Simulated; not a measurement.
## Nudged elastic band run: CH$_{4}$B$_{2}$O

Input file:

```yaml
crystal:
  periodic: [false, false, false]
  atoms:
    - { symbol: B, position_ang: [-0.55517, 0.650711, -0.622194] }
    - { symbol: C, position_ang: [0.683204, 0.327139, 0.315183] }
    - { symbol: B, position_ang: [-0.123125, -1.036357, 0.22756] }
    - { symbol: O, position_ang: [-0.911156, -0.693161, -0.899795] }
    - { symbol: H, position_ang: [-1.200793, 1.575348, -0.945024] }
    - { symbol: H, position_ang: [0.858469, 0.849523, 1.26328] }
    - { symbol: H, position_ang: [1.623216, 0.280515, -0.255881] }
    - { symbol: H, position_ang: [-0.282446, -2.010818, 0.860872] }
basis:
  gaussian: { orbitals: STO-3G }
hamiltonian:
  xc: b3lyp
  dispersion: d4
neb:
  order_check: false
  images: 5
  f_tol: 0.05
  max_iterations: 60
  final_atoms:
    - { symbol: B, position_ang: [-0.30389605, 1.36183385, -0.18952932] }
    - { symbol: C, position_ang: [0.88440266, 0.28905562, 0.43259173] }
    - { symbol: B, position_ang: [-0.16277504, -0.76184967, 0.10193029] }
    - { symbol: O, position_ang: [-0.79037948, -0.00349192, -0.96305564] }
    - { symbol: H, position_ang: [-1.73563497, -0.19999109, -1.27390023] }
    - { symbol: H, position_ang: [1.30585461, 0.3677677, 1.44065801] }
    - { symbol: H, position_ang: [1.68259875, 0.43648566, -0.31356701] }
    - { symbol: H, position_ang: [-0.78797147, -1.54691015, 0.70887318] }
  initial_path:
    images:
      - { positions_ang: [[-0.55517, 0.650711, -0.622194], [0.683204, 0.327139, 0.315183], [-0.123125, -1.036357, 0.22756], [-0.911156, -0.693161, -0.899795], [-1.200793, 1.575348, -0.945024], [0.858469, 0.849523, 1.26328], [1.623216, 0.280515, -0.255881], [-0.282446, -2.010818, 0.860872]] }
      - { positions_ang: [[-0.47147892, 0.77976542, -0.59946347], [0.69450356, 0.31003574, 0.29281977], [-0.13023055, -1.03430182, 0.1834924], [-0.89099601, -0.54141737, -0.87804744], [-1.29599552, 1.33422986, -0.9562999], [0.84022768, 0.77664412, 1.2769847], [1.65691342, 0.2600147, -0.26208872], [-0.31074466, -1.94207065, 0.88660366]] }
      - { positions_ang: [[-0.38778785, 0.90881983, -0.57673294], [0.70580313, 0.29293248, 0.27045655], [-0.13733611, -1.03224664, 0.1394248], [-0.87083602, -0.38967373, -0.85629989], [-1.39119804, 1.09311172, -0.96757581], [0.82198637, 0.70376524, 1.29068941], [1.69061084, 0.23951441, -0.26829644], [-0.33904332, -1.87332331, 0.91233532]] }
      - { positions_ang: [[-0.30409677, 1.03787425, -0.55400241], [0.71710269, 0.27582922, 0.24809332], [-0.14444166, -1.03019146, 0.0953572], [-0.85067603, -0.2379301, -0.83455233], [-1.48640056, 0.85199359, -0.97885171], [0.80374505, 0.63088636, 1.30439411], [1.72430826, 0.21901411, -0.27450416], [-0.36734198, -1.80457596, 0.93806698]] }
      - { positions_ang: [[-0.30402987, 1.14586078, -0.43251138], [0.77286935, 0.28023802, 0.30959279], [-0.15055279, -0.9407442, 0.09754823], [-0.83057718, -0.15978404, -0.87738677], [-1.5694787, 0.50133203, -1.07720122], [0.9711149, 0.54318014, 1.34981541], [1.71040509, 0.29150463, -0.28752511], [-0.50755181, -1.71868736, 0.86166905]] }
      - { positions_ang: [[-0.30396296, 1.25384732, -0.31102035], [0.82863601, 0.28464682, 0.37109226], [-0.15666391, -0.85129693, 0.09973926], [-0.81047833, -0.08163798, -0.92022121], [-1.65255683, 0.15067047, -1.17555072], [1.13848475, 0.45547392, 1.39523671], [1.69650192, 0.36399514, -0.30054606], [-0.64776164, -1.63279875, 0.78527111]] }
      - { positions_ang: [[-0.30389605, 1.36183385, -0.18952932], [0.88440266, 0.28905562, 0.43259173], [-0.16277504, -0.76184967, 0.10193029], [-0.79037948, -0.00349192, -0.96305564], [-1.73563497, -0.19999109, -1.27390023], [1.30585461, 0.3677677, 1.44065801], [1.68259875, 0.43648566, -0.31356701], [-0.78797147, -1.54691015, 0.70887318]] }
```

Run as:

```bash
$ dft run input.yaml --threads 1 --pin off --max-ram 2048MiB --backend cpu --events-out ev --progress --plain --runs-dir out
```

Output, in part (warnings, iteration lines, the closing report on the highest movable image, with atoms numbered from 0):

```
NEB end point (image 0): max|allowed force component| = 1.758e-2 eV/Å (the criterion of neb.relax_end_points is 1.000e-2)
NEB end point (image 6): max|allowed force component| = 1.211e-2 eV/Å (the criterion of neb.relax_end_points is 1.000e-2)
NEB iter   1: max|band force component| = 7.523e0 eV/Å  barrier→ = 7.0388 eV  barrier← = 1.8822 eV  Δτ_max = 0.1949 Å  (156 SCF iters)
NEB iter   2: max|band force component| = 2.852e0 eV/Å  barrier→ = 6.2847 eV  barrier← = 1.1282 eV  Δτ_max = 0.2000 Å  (147 SCF iters)
NEB iter   3: max|band force component| = 1.103e0 eV/Å  barrier→ = 5.9916 eV  barrier← = 0.8351 eV  Δτ_max = 0.1645 Å  (143 SCF iters)
NEB iter   4: max|band force component| = 8.727e-1 eV/Å  barrier→ = 5.7118 eV  barrier← = 0.5552 eV  Δτ_max = 0.0862 Å  (137 SCF iters)
NEB iter   5: max|band force component| = 8.399e-1 eV/Å  barrier→ = 5.5497 eV  barrier← = 0.3932 eV  Δτ_max = 0.0229 Å  (134 SCF iters)
NEB iter   6: max|band force component| = 2.408e0 eV/Å  barrier→ = 5.5068 eV  barrier← = 0.3502 eV  CI = image 4  Δτ_max = 0.1077 Å  (130 SCF iters)
NEB iter   7: max|band force component| = 7.062e-1 eV/Å  barrier→ = 5.8235 eV  barrier← = 0.6669 eV  CI = image 4  Δτ_max = 0.0215 Å  (141 SCF iters)
NEB iter   8: max|band force component| = 4.782e-1 eV/Å  barrier→ = 5.8015 eV  barrier← = 0.6449 eV  CI = image 4  Δτ_max = 0.0259 Å  (133 SCF iters)
NEB iter   9: max|band force component| = 1.421e-1 eV/Å  barrier→ = 5.7971 eV  barrier← = 0.6406 eV  CI = image 4  Δτ_max = 0.0035 Å  (132 SCF iters)
NEB iter  10: max|band force component| = 3.119e-2 eV/Å  barrier→ = 5.7966 eV  barrier← = 0.6400 eV  CI = image 4  Δτ_max = 0.0000 Å  (220 SCF iters)
Total energy: -4439.91175692 eV, -163.1637475864 hartree
Atom 0 at    -0.333758     1.118177    -0.434889 Å, force    -0.010179     0.019300    -0.008529 eV/Å
Atom 1 at     0.844560     0.288303     0.412772 Å, force     0.007808     0.010952     0.031182 eV/Å
Atom 2 at    -0.132029    -0.856580     0.097654 Å, force    -0.007554    -0.016419    -0.003283 eV/Å
Atom 3 at    -0.718928    -0.251129    -1.110552 Å, force    -0.005436    -0.004442     0.002072 eV/Å
Atom 4 at    -1.673995     0.308099    -0.933439 Å, force     0.008350     0.000694    -0.003946 eV/Å
Atom 5 at     1.192925     0.495926     1.431594 Å, force     0.006443     0.001279    -0.006688 eV/Å
Atom 6 at     1.680908     0.406597    -0.299660 Å, force     0.001406    -0.004453    -0.008884 eV/Å
Atom 7 at    -0.767485    -1.566492     0.780521 Å, force    -0.000838    -0.006911    -0.001923 eV/Å
Dipole moment:    -0.120190    -0.158745    -0.100533 e Å
```

The forces met the threshold. Neighbouring images differ by up to 2.4 eV, so the band resolves the path poorly. A vibrational analysis at the climbing image gives one clearly imaginary mode, 1375i cm⁻¹: a first-order saddle point. The orbitals stay closed-shell, which can raise the energy where a bond breaks towards radicals; this wasn't checked here. Limits of this set-up: minimal basis.

Final band (atoms are numbered from 1 in the order of the input):

```csv
image,path coordinate (Å),energy (kJ/mol),B1–H5 (Å),O4–H5 (Å)
0,0.00,0.0,1.17,2.29
1,0.53,17.0,1.17,2.22
2,1.05,100.5,1.17,2.00
3,1.58,336.1,1.27,1.57
4,2.11,559.3,1.64,1.12
5,2.51,518.4,2.06,1.02
6,2.92,497.5,2.38,1.01
```

The run took 48 s on 1 thread of Arm Neoverse V2, on a shared host, peak memory 0.18 GiB.
